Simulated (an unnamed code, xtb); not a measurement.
System: PbCl (charge +1, singlet). SMILES: [Cl][Pb+]

Atoms: Pb1, Cl2. Bonds: Pb1-Cl2.

Optimised bond lengths (Å) and angles (degrees) at several levels: GFN2-xTB with xtb; HF/def2-TZVP with the unnamed code; SVWN5/def2-TZVP with the unnamed code; B3LYP-D3(BJ)/def2-TZVP with the unnamed code; PBE0/def2-TZVP with the unnamed code; wB97X-V/def2-TZVP with the unnamed code; MP2/def2-TZVP with the unnamed code.

| coordinate | GFN2-xTB | HF/def2-TZVP | SVWN5/def2-TZVP | B3LYP-D3(BJ)/def2-TZVP | PBE0/def2-TZVP | wB97X-V/def2-TZVP | MP2/def2-TZVP |
|---|---|---|---|---|---|---|---|
| Pb1-Cl2 | 2.374 | 2.354 | 2.339 | 2.373 | 2.350 | 2.340 | 2.365 |
